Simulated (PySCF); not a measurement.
Precursor series Hf OH-OCH3. Isolated molecules, 0 K electronic values unless said otherwise. One relaxed conformer stands for each flexible species; it need not be the lowest.

Calculation: TPSSh-D3(BJ)/def2-TZVP // BP86-D3(BJ)/def2-SVP run with PySCF. 

```json
[
 {"species": "1 of 4 OH replaced by OCH3 ([Hf(OH)3(OCH3)])", "charge on the central atom (Mulliken) (e)": "1.61", "HOMO–LUMO gap (eV)": "6.84", "mean distance from the central atom to its bonded neighbours (Å)": "1.944", "coordination number": "4", "HOMO (eV)": "-6.95"},
 {"species": "2 of 4 OH replaced by OCH3 ([Hf(OH)2(OCH3)2])", "charge on the central atom (Mulliken) (e)": "1.57", "HOMO–LUMO gap (eV)": "6.66", "mean distance from the central atom to its bonded neighbours (Å)": "1.945", "coordination number": "4", "HOMO (eV)": "-6.75"},
 {"species": "3 of 4 OH replaced by OCH3 ([Hf(OH)(OCH3)3])", "charge on the central atom (Mulliken) (e)": "1.54", "HOMO–LUMO gap (eV)": "6.63", "mean distance from the central atom to its bonded neighbours (Å)": "1.946", "coordination number": "4", "HOMO (eV)": "-6.69"},
 {"species": "4 of 4 OH replaced by OCH3 ([Hf(OCH3)4])", "charge on the central atom (Mulliken) (e)": "1.50", "HOMO–LUMO gap (eV)": "6.68", "mean distance from the central atom to its bonded neighbours (Å)": "1.947", "coordination number": "4", "HOMO (eV)": "-6.69"}
]
```
